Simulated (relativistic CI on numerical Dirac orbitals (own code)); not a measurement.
Radial parameters of Bh¹⁵⁺

These numbers are calculated, not measured: Dirac-Coulomb-Breit CI, separate exchange-only KLI orbitals for each configuration, a model potential for QED, unscaled Slater integrals (own radial code, finite nucleus).

Slater integrals F^k, G^k are unscaled and averaged over j, outside the closed core [Xe] 4f14 5d10 6p6; ζ comes from projecting the Hamiltonian with its Breit term on Σ l·s of the shell.

- 5f⁶6s²: F^2(5f,5f) = 141270, F^4(5f,5f) = 95296, F^6(5f,5f) = 71296, ζ(5f) = 11640 cm⁻¹; <r>(5f) = 0.7232, <r^2>(5f) = 0.5984 (bohr units).
- 5f⁸: F^2(5f,5f) = 139830, F^4(5f,5f) = 94242, F^6(5f,5f) = 70463, ζ(5f) = 11321 cm⁻¹; <r>(5f) = 0.7306, <r^2>(5f) = 0.6111 (bohr units).
- 5f⁷6s: F^2(5f,5f) = 140550, F^4(5f,5f) = 94770, F^6(5f,5f) = 70880, ζ(5f) = 11480, G^3(5f,6s) = 57298 cm⁻¹; <r>(5f) = 0.7269, <r^2>(5f) = 0.6047, <r>(6s) = 0.9528, <r^2>(6s) = 1.007 (bohr units).

Averages of the first 7 configurations, taken without configuration mixing, which lowers the lowest level and can move excited configurations by several eV; other configurations of the list can lie among them:

```tsv
Configuration	Parity	States	Average energy above the lowest level (eV)
5f⁶6s²	even	3003	23.4
5f⁸	even	3003	116.1
5f⁷6s	odd	6864	68.7
5f⁵6s²7s	odd	4004	161.3
5f⁴6s²7s²	even	1001	308.1
5f⁵6s²8s	odd	4004	234.7
5f⁶7s²	even	3003	390.5
```

Time and hardware: the calculation behind this took 1.7 s of wall time on one thread (processor not recorded).
